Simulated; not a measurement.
The numbers below are computed, except where a source is named.
Neutral moscovium, 115 electrons, occupied as [Rn] 5f14 6d10 7s2 7p3 (a chosen configuration; the ground configuration is not known). Level of theory: Dirac Kohn-Sham, exchange-only LDA, spin-unpolarised, spherical densities, finite nucleus; open shells fill j = l - 1/2 first; Fermi nuclear charge, rms radius 6.1 fm (estimated from 0.836 A^(1/3) + 0.57 fm) (a radial shooting solver on a logarithmic mesh with Libxc functionals).

Normalised radial functions P(r) = r R(r) (large component), r in bohr:

```
   r/bohr * 6p3/2, o 7s1/2, + 7p1/2 (the largest magnitude, 1.1, reaches the edge; | marks zero, & curves that meet)
0.0004367                             &o
0.0006063                             &o
0.0008416                             & o
 0.001168                             *+o
 0.001622                             *+o
 0.002251                             *+o
 0.003125                             |&o
 0.004373                             |&o
 0.006071                             |o&
 0.008428                             o +*
   0.0117                            o| + *
  0.01624                           o | +  *
  0.02255                          o  | +   *
   0.0313                           o +    *
  0.04345                           + o*
  0.06031                        * +  |  o
  0.08372                     *     + |  o
   0.1162                         *  o|+
   0.1613                        o    |   +  *
   0.2258                            o|+        *
   0.3134                        &    |     o
   0.4351             *            +  |   o
    0.604                     o      *|     +
   0.8384                     o       |       +              *
    1.164                          +  |      o                   *
    1.616               +             |              *   o
    2.243            +                |    *            o
    3.114                +            |*        o
    4.322                      +      *  o
        6                           + *o
    8.329                             &
    11.56                             &
```

6p3/2: eigenvalue -71.149 eV, 4 radial nodes at r = 0.0469, 0.130, 0.288, 0.612 bohr, <r> = 1.14 bohr, 90 % of the charge inside 1.62 bohr. 7s1/2: eigenvalue -15.733 eV, 6 radial nodes at r = 0.00946, 0.0424, 0.111, 0.239, 0.482, 1.02 bohr, <r> = 2.10 bohr, 90 % of the charge inside 3.04 bohr. 7p1/2: eigenvalue -6.527 eV, 5 radial nodes at r = 0.0334, 0.103, 0.236, 0.492, 1.09 bohr, <r> = 2.59 bohr, 90 % of the charge inside 3.89 bohr.

Cost: the calculation behind this took 0.23 s of wall time on one thread (processor not recorded).
